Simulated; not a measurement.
Ideal-gas functions of CH₅ClOSi (`CO[SiH2]Cl`) at 600 K and 1 bar, from a frequency run at PBE0-D4/def2-TZVP.

Molar mass 96.59 g/mol, point group C1 (symmetry number 1), electronic degeneracy 1, moments of inertia 58.585, 189.218, 231.484 u Å². Harmonic wavenumbers (cm⁻¹, unscaled): 83, 93, 188, 297, 538, 639, 740, 794, 899, 952, 1155, 1183, 1217, 1481, 1494, 1499, 2236, 2285, 3026, 3095, 3134.

Use S(trans) = R[1.5 ln M + 2.5 ln T − 1.1517]; rotational temperatures θ = 24.2544 K / I; S(rot) = R[ln(√π/σ · √(T³/θAθBθC)) + 1.5]; for each mode x = 1.438777 ν̃/T, S = R[x/(eˣ − 1) − ln(1 − e⁻ˣ)] and H = RT x/(eˣ − 1); 1 cm⁻¹ = 0.0119627 kJ/mol; R = 8.31446 J/(mol·K).

**Question.** By hand: the entropy, in J/(mol·K).

**Answer.** Translation 180.4. Rotation: θ = 0.414, 0.1282, 0.1048 K, giving 118.6. Vibration, mode by mode: 21.75, 20.81, 15.01, 11.31, 6.75, 5.53, 4.56, 4.11, 3.37, 3.05, 2.08, 1.97, 1.85, 1.11, 1.09, 1.08, 0.25, 0.23, 0.05, 0.04, 0.04, in all 106.0. Electronic 0.0. Sum 405.0 J/(mol·K).

**Question.** By hand: H − E and G − E in kJ/mol, counted from the electronic energy.

**Answer.** Zero-point energy ½ × 27028 × 0.0119627 = 161.7; thermal vibration 31.5; translation, rotation and pV give 4 RT = 20.0. H − E = 213.2 kJ/mol, and G − E = 213.2 − 600 × 405.0/1000 = -29.8 kJ/mol.

Vibration gives 26 % of the entropy, 42.6 J/(mol·K) of it from the modes under 150 cm⁻¹: soft modes count most, and the harmonic formula is weakest for them. The sum counts one conformer and one mirror image; others add a mixing term.

Wall times of runs on this molecule (9 atoms): PBE0-D4/def2-TZVP relaxation, 55 s; PBE0-D4/def2-TZVP vibrational analysis, 2 min. They ran on 2 threads (processor not recorded). The program was a development build.
